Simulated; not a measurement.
`COC1=CC1` and `S[SiH2]C1=CC1` differ in one atom or group.

PBE0-D4/def2-TZVP geometries, multiplicity 1. Each molecule was computed in one conformer, which needn't be the lowest.

```json
{"property": "LUMO energy (PBE0/def2-TZVPP) / eV", "`COC1=CC1`": "1.11"}
{"property": "LUMO energy (ωB97M-V/def2-TZVPP) / eV", "`COC1=CC1`": "2.89"}
{"property": "HOMO–LUMO gap (PBE0/def2-TZVPP) / eV", "`COC1=CC1`": "7.51"}
{"property": "HOMO energy (PBE/def2-TZVPP) / eV", "`COC1=CC1`": "-5.24"}
{"property": "HOMO–LUMO gap (PBE/def2-TZVPP) / eV", "`COC1=CC1`": "5.28"}
{"property": "HOMO–LUMO gap (B3LYP/def2-TZVPP) / eV", "`COC1=CC1`": "7.04"}
```

**Question.** Give the same properties after the change, and the shifts. (Best estimate.)

**Answer.** The calculation gave: 
```
                             property  `S[SiH2]C1=CC1`  shift
   LUMO energy (PBE0/def2-TZVPP) / eV            -0.94  -2.05
LUMO energy (ωB97M-V/def2-TZVPP) / eV             1.08  -1.81
 HOMO–LUMO gap (PBE0/def2-TZVPP) / eV             6.39  -1.12
    HOMO energy (PBE/def2-TZVPP) / eV            -6.18  -0.94
  HOMO–LUMO gap (PBE/def2-TZVPP) / eV             4.28  -1.00
HOMO–LUMO gap (B3LYP/def2-TZVPP) / eV             5.97  -1.07
```

With PBE0 the HOMO falls by 0.92 eV and the LUMO falls by 2.05 eV, so the gap narrows by about 1.13 eV. PBE moves the HOMO by -0.94 eV and ωB97M-V by -0.89 eV.

B3LYP here is the variant with VWN-RPA as its local correlation; programs differ in this.

Positive LUMOs are unbound, so they and the gaps depend on the basis.

Wall times of runs on species here (11 atoms): PBE0-D4/def2-TZVPP single point (2 runs), 1.1 to 2.1 s each; wB97M-V/def2-TZVPP single point (2 runs), 3.7 to 9 s each; PBE0-D4/def2-TZVP relaxation (2 runs), 14 to 17 s each. They ran on 4 threads of AMD EPYC 9R45 or Arm Neoverse V1. The hosts were shared, and the program was a development build.
